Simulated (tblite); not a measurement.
C6H10Si.
Geometry (GFN2-xTB, Å), atoms numbered from 1 in this order:
```
atom  x, y, z in Å
C1    -2.292    1.856    0.060
C2    -2.131    0.765    0.527
C3    -1.924   -0.551    1.075
Si4   -0.793   -1.631   -0.031
C5     0.929   -0.895   -0.136
C6     1.277    0.321    0.270
C7     2.648    0.899    0.167
H8    -2.441    2.815   -0.338
H9    -1.486   -0.455    2.071
H10   -2.894   -1.038    1.191
H11   -1.391   -1.742   -1.368
H12   -0.725   -2.962    0.593
H13    1.698   -1.519   -0.579
H14    0.536    0.977    0.708
H15    3.004    1.203    1.151
H16    3.348    0.181   -0.257
H17    2.629    1.788   -0.463
```

All values are computed: GFN2-xTB (tblite) harmonic vibrations without scaling, gas phase. The method is semi-empirical: single wavenumbers can be off by several per cent or more. Modes of hydrogen on silicon can be 10 to 20 % off. One conformer, not necessarily the lowest.

Harmonic wavenumbers (cm⁻¹): 52.6, 55.5, 104.6, 143.6, 162.4, 175.8, 261.2, 292.1, 366.5, 408.4, 482.9, 574.7, 611.5, 630.5, 669.7, 700.8, 716.7, 758.8, 786.1, 825.3, 990.3, 1007.3, 1019.2, 1036.6, 1100.9, 1121.8, 1207.8, 1247.0, 1312.5, 1397.0, 1439.3, 1474.8, 1481.0, 1684.2, 2190.6, 2217.0, 2289.1, 2950.5, 2965.7, 2995.0, 3010.4, 3015.7, 3033.7, 3055.7, 3399.4.

A = 2599, B = 1430, C = 998.1 MHz; mass 110.055 u (most abundant isotopes); point group C1, symmetry number 1.

**Question.** Zero-point energy?

**Answer.** ½Σν̃ = 28711 cm⁻¹ = 82.09 kcal/mol.

**Question.** Entropy at 500 K, 1 bar (ideal gas, RRHO, classical rotation)?

**Answer.** Translation 42.60, rotation 30.39, vibration 48.99: S = 122.0 cal/(mol K).

**Question.** And Cp and H(500 K) − H(0)?

**Answer.** Cp = 53.00 cal/(mol K), of which vibrations give 45.05 (their classical limit is 45 R = 89.4); H(500 K) − H(0) = 16.24 kcal/mol without the zero-point energy, 12.26 from vibrations.

**Question.** Which modes carry the vibrational entropy at 500 K?

**Answer.** 52.6 cm⁻¹: 5.74; 55.5 cm⁻¹: 5.63; 104.6 cm⁻¹: 4.38; 143.6 cm⁻¹: 3.76; 162.4 cm⁻¹: 3.52; 175.8 cm⁻¹: 3.36 cal/(mol K); the other 39 give 22.60 together.

**Question.** Blend soft modes into free rotors: weight 1/[1 + (100 cm⁻¹/ν̃)⁴] for the oscillator and the rest for a rotor with moment μB/(μ + B), μ = h/(8π²ν), B = 10⁻⁴⁴ kg m². What vibrational entropy results?

**Answer.** 45.09 cal/(mol K) in place of 48.99, which changes −T·S at 500 K by +1.95 kcal/mol.

**Question.** What must be added to the electronic energy to get the Gibbs energy at 500 K and 1 bar?

**Answer.** ZPE + [H(500 K) − H(0)] − T·S = 82.09 + 16.24 − 60.99 = 37.34 kcal/mol.

**Question.** How do the functions run with temperature in this model?

**Answer.** 
```json
{"T (K)": "100", "S (cal/(mol K))": "69.3", "Cp (cal/(mol K))": "19.2", "H − H(0) (kcal/mol)": "1.34", "G − H(0) (kcal/mol)": "-5.59", "ln q(vib)": "1.85"}
{"T (K)": "200", "S (cal/(mol K))": "85.5", "Cp (cal/(mol K))": "28.6", "H − H(0) (kcal/mol)": "3.73", "G − H(0) (kcal/mol)": "-13.37", "ln q(vib)": "4.58"}
{"T (K)": "300", "S (cal/(mol K))": "98.9", "Cp (cal/(mol K))": "37.9", "H − H(0) (kcal/mol)": "7.06", "G − H(0) (kcal/mol)": "-22.60", "ln q(vib)": "7.23"}
{"T (K)": "800", "S (cal/(mol K))": "150.3", "Cp (cal/(mol K))": "67.4", "H − H(0) (kcal/mol)": "34.49", "G − H(0) (kcal/mol)": "-85.76", "ln q(vib)": "19.33"}
{"T (K)": "1000", "S (cal/(mol K))": "166.1", "Cp (cal/(mol K))": "73.9", "H − H(0) (kcal/mol)": "48.65", "G − H(0) (kcal/mol)": "-117.43", "ln q(vib)": "23.59"}
```

q(vib) and H(0) count from the zero-point level.

Hindered rotation and anharmonicity are outside this model. Other conformers, if any are populated, would add a mixing term that is left out. The structure is chiral; the term R ln 2 for an equal mix with its mirror image is left out.

Time and hardware: the GFN2-xTB harmonic vibrations run behind this (17 atoms in its input) took 0.9 s of wall time on one thread of Arm Neoverse N1. The host was shared, so the time is rough.
